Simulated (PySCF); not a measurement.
Input for PySCF:
```python
from pyscf import gto, scf, mcscf
import numpy

mol = gto.Mole()
mol.atom = '''
    Se    0.184682    0.164200    1.081019
    I     0.229907   -1.504970   -0.802794
    Se   -0.486339    2.124908    0.161011
    H    -1.928692    1.933748    0.319023
'''
mol.basis = 'sto-3g'
mol.charge = 0
mol.spin = 0
mol.verbose = 4
mol.build()

mf = scf.RHF(mol)
mf.kernel()
mc = mcscf.CASSCF(mf, 4, 2)
mc.fix_spin_(ss=0.0)
mc.kernel()
occ = numpy.linalg.eigvalsh(mc.fcisolver.make_rdm1(mc.ci, mc.ncas, mc.nelecas))[::-1]
ss = mc.fcisolver.spin_square(mc.ci, mc.ncas, mc.nelecas)[0]
print('natural occupations', occ.round(4), ' <S^2>', round(ss, 4))
```

**Question.** Estimate the natural occupations of the active orbitals that CASSCF(2,4)/STO-3G (PySCF) returns for this input.

**Answer.** 1.97, 0.03, 0.00, 0.00

**Question.** Estimate the SCF-reference HOMO energy that CASSCF(2,4)/STO-3G returns for this input.

**Answer.** -7.08 eV

**Question.** Estimate the SCF-reference dipole moment that CASSCF(2,4)/STO-3G returns for this input.

**Answer.** 1.51 D

**Question.** Predict the SCF-reference Mulliken (on the basis functions themselves) charges in atom order from CASSCF(2,4)/STO-3G.

**Answer.** Se1 -0.01, I2 -0.02, Se3 0.03, H4 0.00
